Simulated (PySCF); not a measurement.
Identify the unknown among the candidates.

All candidates are C7H11F3O.

- 1H NMR: chemical shifts (computed TMS as zero) by class: 4.25 (1 H), 4.20 (1 H), 4.14 (1 H), 3.27 (1 H), 2.12 (1 H), 1.98 (1 H), 1.97 (1 H), 1.86 (1 H), 1.79 (1 H), 1.25 (1 H), 1.18 (1 H) ppm [GIAO PBE0/pcSseg-1]
- Rotational structure: rotational constants A, B, C: 2.959, 0.425, 0.406 GHz [GFN2-xTB]
- Dipole: 1.53 D [PBE0/pcSseg-1]
- NMR, other nuclei: isotropic shieldings of nuclei other than C and H, by class: 282 (1 O), 258 (3 F) ppm [GIAO PBE0/pcSseg-1]
- 13C NMR: chemical shifts (computed TMS as zero) by class: 136.0 (1 C), 78.1 (1 C), 71.4 (1 C), 43.9 (1 C), 39.0 (1 C), 34.5 (1 C), 28.4 (1 C) ppm [GIAO PBE0/pcSseg-1]

Gas-phase values; electronic properties from PySCF, density fitting. Levels stand in brackets. One conformer (not necessarily the lowest) at the GFN2-xTB geometry, without solvent, vibrations or thermal averaging. NMR classes are plain means over equivalent atoms (diastereotopic ones count apart unless rotation or inversion swaps them), as if these changed places fast.

Question: Which candidate is it?
A. `CC(C)(C)OCC(F)=C(F)F`
B. `FC(F)(F)CC[C@H]1CCOC1`
C. `C=CO[C@H](CC)CC(F)(F)F`
D. `FC[C@@H]1COC[C@H](C(F)F)C1`
E. `C[C@@H]1CCC[C@@H]1OC(F)(F)F`

Answer: B. It is `FC(F)(F)CC[C@H]1CCOC1`. Numbering: `[F:1][C:2]([F:3])([F:4])[CH2:5][CH2:6][C@H:7]1[CH2:8][CH2:9][O:10][CH2:11]1`. Its formula, C7H11F3O, gives 1 degree of unsaturation: 1 ring and 0 π bonds in the structure found. 7 carbons fall into 7 classes; from least to most shielded: CF3 carbon [C2] (136.0 ppm), ring sp3 carbon bound to oxygen [C11] (78.1 ppm), ring sp3 carbon bound to oxygen [C9] (71.4 ppm), sp3 CH carbon [C7] (43.9 ppm), chain CH2 carbon [C5] (39.0 ppm), ring CH2 carbon [C8] (34.5 ppm), chain CH2 carbon [C6] (28.4 ppm). Hydrogen classes from least to most shielded: 1 H on an sp3 carbon bound to oxygen, C9 (4.25 ppm), 1 H on an sp3 carbon bound to oxygen, C11 (4.20 ppm), 1 H on an sp3 carbon bound to oxygen, C9 (4.14 ppm), 1 H on an sp3 carbon bound to oxygen, C11 (3.27 ppm), 1 H on a chain CH2 carbon, C5 (2.12 ppm), 1 H on a ring CH2 carbon, C8 (1.98 ppm), 1 H on a chain CH2 carbon, C5 (1.97 ppm), 1 H on a chain CH2 carbon, C6 (1.86 ppm), 1 H on an sp3 CH carbon, C7 (1.79 ppm), 1 H on a ring CH2 carbon, C8 (1.25 ppm), 1 H on a chain CH2 carbon, C6 (1.18 ppm). The other shieldings belong to: 282 ppm, cyclic ether oxygen [O10]; 258 ppm, fluorine of a CF3 group [F1/F3/F4]. The optimised geometry has point group C1 and is an asymmetric top.

The others, at the same levels:
- `FC[C@@H]1COC[C@H](C(F)F)C1` fails: its computed 13C shifts are 124.4 (1 C), 87.7 (1 C), 71.0 (1 C), 69.1 (1 C), 43.8 (1 C), 41.5 (1 C), 31.5 (1 C) ppm, 1H shifts are 6.07 (1 H), 4.70 (1 H), 4.42 (1 H), 4.19 (1 H), 3.87 (1 H), 3.54 (1 H), 2.83 (1 H), 2.24 (1 H), 1.98 (1 H), 1.87 (1 H), 1.00 (1 H) ppm and rotational constant A is 1.755 GHz (against 2.959 GHz).
- `C=CO[C@H](CC)CC(F)(F)F` fails: its computed 13C shifts are 158.0 (1 C), 135.1 (1 C), 89.7 (1 C), 74.5 (1 C), 40.2 (1 C), 33.4 (1 C), 13.5 (1 C) ppm, 1H shifts are 6.65 (1 H), 4.30 (1 H), 4.29 (1 H), 4.00 (1 H), 2.84 (1 H), 2.00 (1 H), 1.96 (1 H), 1.62 (1 H), 1.15 (3 H) ppm and rotational constant A is 1.349 GHz (against 2.959 GHz).
- `CC(C)(C)OCC(F)=C(F)F` fails: it has 5 carbon classes against 7; its computed 13C shifts are 168.4 (1 C), 140.8 (1 C), 76.9 (1 C), 64.0 (1 C), 30.1 (3 C) ppm, 1H shifts are 4.62 (2 H), 1.31 (9 H) ppm and rotational constant A is 1.778 GHz (against 2.959 GHz).
- `C[C@@H]1CCC[C@@H]1OC(F)(F)F` fails: its computed 13C shifts are 131.4 (1 C), 86.9 (1 C), 45.1 (1 C), 37.8 (1 C), 36.3 (1 C), 28.2 (1 C), 15.8 (1 C) ppm, 1H shifts are 4.56 (1 H), 2.35 (1 H), 2.20 (1 H), 1.99 (1 H), 1.75 (1 H), 1.69 (1 H), 1.56 (1 H), 1.46 (1 H), 1.27 (3 H) ppm and rotational constant A is 1.872 GHz (against 2.959 GHz).

Each candidate is one conformer, not necessarily the lowest. The conformers computed, where there is a choice (atom-mapped SMILES and torsion angles):
- `[CH3:1][C:2]([CH3:3])([CH3:4])[O:5][CH2:6][C:7]([F:8])=[C:9]([F:10])[F:11]`: C1–C2–O5–C6 171°, C2–O5–C6–C7 75°, O5–C6–C7–F8 -118°

The conformers of `FC(F)(F)CC[C@H]1CCOC1`, `FC[C@@H]1COC[C@H](C(F)F)C1`, `C=CO[C@H](CC)CC(F)(F)F` and `C[C@@H]1CCC[C@@H]1OC(F)(F)F` aren't listed.

Time and hardware: 5 timed runs behind this (PBE0/pcSseg-1 NMR shielding; inputs of 22 atoms) needed 48 to 88 s of wall time each (median 54 s), on one thread of Arm Neoverse V1 (where recorded). Some hosts were shared with other jobs, which can slow a run.
